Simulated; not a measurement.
## A basis-limit estimate, worked out

An elementary step of CH4BClO, closed shell (CH₄BClO ([CH3][O][BH][Cl]) → CH₂BClO ([Cl][B]1[CH2][O]1) + H₂; B–H, C–H broken or loosened, B–C, H–H formed or tightened). “Start” and “end” are the PBE0-D4/def2-TZVP structures reached by relaxing down either side of its saddle point, with the molecules still in contact.

Basis: def2-TZVPP and def2-QZVPP; cores frozen in the correlated methods.

Energies in eV:

| quantity | end | start |
| --- | --- | --- |
| Hartree–Fock, triple zeta (X = 3) | -16308.01258 | -16310.37675 |
| Hartree–Fock, quadruple zeta (X = 4) | -16308.54336 | -16310.90943 |
| MP2 correlation, X = 3 | -19.39999 | -18.99760 |
| MP2 correlation, X = 4 | -20.92149 | -20.52263 |
| CCSD(T) correlation, X = 3 | -21.15722 | -20.80707 |

Question: Work out the step energy at the basis limit: extrapolate Hartree–Fock as E(X) = E∞ + A exp(−7.88 √X) and the MP2 correlation as E(X) = E∞ + B X^−2.97 (the exponents that Neese and Valeev fitted for def2-TZVPP and QZVPP), then add CCSD(T) − MP2 in triple zeta.

Answer: Each step is linear, so take the differences first (end − start): Hartree–Fock 2.36417 (X = 3) and 2.36607 (X = 4); MP2 correlation -0.40239 and -0.39886; CCSD(T) correlation -0.35015.
Two points give E∞ = E(4) + w [E(4) − E(3)], with w = 1/(exp(7.88 (2 − √3)) − 1) = 0.1377 for Hartree–Fock and w = 1/((4/3)^2.97 − 1) = 0.7407 for the correlation.
Hartree–Fock: 2.36607 + 0.1377 × 0.00190 = 2.3663 eV.
MP2 correlation: -0.39886 + 0.7407 × 0.00353 = -0.3962 eV.
CCSD(T) − MP2: -0.35015 − (-0.40239) = 0.0522 eV.
Sum: 2.3663 + (-0.3962) + 0.0522 = 2.0223 eV, or 46.64 kcal/mol. Plain CCSD(T) in triple zeta gives 2.0140 eV, so the larger basis shifts the result by 0.0083 eV.

T1 diagnostic: at most 0.015.

Labels in which every atom is bracketed show which atoms are joined, not bond orders.

For scale, one of the runs: CCSD(T)/def2-TZVPP, 191 basis functions, launched by `dft run in.yaml --threads 2 --pin off --events-out ev --progress --plain --max-ram 4352MiB`. Time: 46 s of wall clock on 2 CPU threads of an Arm Neoverse V2; the host was shared. Peak host memory: 2.1 GiB.
